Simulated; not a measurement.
`[OH][Sn]([OH])([Br])[Br]` → `[Br][Sn][Br]` + hydrogen peroxide at 600 K and 1 bar (stannylene formation by 1,1-elimination).

Calculated with an electronic-structure code (gas phase, PBE0-D4/def2-TZVP geometries, no zero-point term in ΔE). CBS: MP2 limit from def2 TZ/QZ plus the TZ coupled-cluster correction, frozen cores. This one scheme is used for every species. Elements past krypton have def2 core potentials. For Br, Sn outer-core shells are correlated without core-valence functions, which leaves a few kJ/mol of doubt a bond. Scalar relativity is left out up to krypton. Each species was taken in one conformer, which may not be the lowest.

```csv
species,CCSD(T)/CBS energy (Eh),H − E (kJ/mol),S (J/(mol·K))
`[OH][Sn]([OH])([Br])[Br]`,-5512.35876,137.2,503.6
`[Br][Sn][Br]`,-5360.78051,35.2,368.9
`OO`,-151.44260,96.1,259.8
```

H − E and S are ideal-gas, rigid-rotor, harmonic terms from PBE0-D4/def2-TZVP, for one conformer and one mirror image of each species. 1 Eh = 2625.50 kJ/mol, R = 8.31446 J/(mol·K).

**Question.** By hand: ΔE, ΔH, ΔS and ΔG.

**Answer.** ΔE = (-5360.78051) + (-151.44260) − (-5512.35876) = 0.13565 Eh = 356.1 kJ/mol. Δ(H − E) = 35.2 + 96.1 − 137.2 = -5.9, so ΔH = 350.2 kJ/mol. ΔS = 368.9 + 259.8 − 503.6 = 125.1 J/(mol·K). ΔG = 350.2 − 600 × (125.1)/1000 = 275.1 kJ/mol.

**Question.** By hand: the equilibrium constant, and the temperature at which ΔG would vanish if ΔH and ΔS stayed fixed.

**Answer.** log₁₀ K = −ΔG/(RT ln 10) = -23.9. ΔG = 0 at ΔH/ΔS = 2799 K, far beyond where these terms or the molecules hold.

The number of gas molecules changes by +1, which sets the sign of ΔS. A doubt of 5 kJ/mol in ΔE shifts log₁₀ K by 0.4 here. Other conformers and mirror images would add mixing entropy, several J/(mol·K) or more a flexible species. These are equilibria of isolated gas molecules and say nothing of rates. Largest T1 diagnostic: 0.011 (customary marks: 0.02 for closed shells, 0.045 for open ones).

Wall-clock times of runs on species here (3 to 7 atoms): PBE0-D4/def2-TZVP relaxation (3 runs), 7.5 s to 2 min each; PBE0-D4/def2-TZVP vibrational analysis (3 runs), 4 s to 3.4 min each. They ran on 2 to 4 threads of Arm Neoverse V1 or Arm Neoverse V2 (where recorded). Some hosts were shared, so the times are rough. The program was a development build.
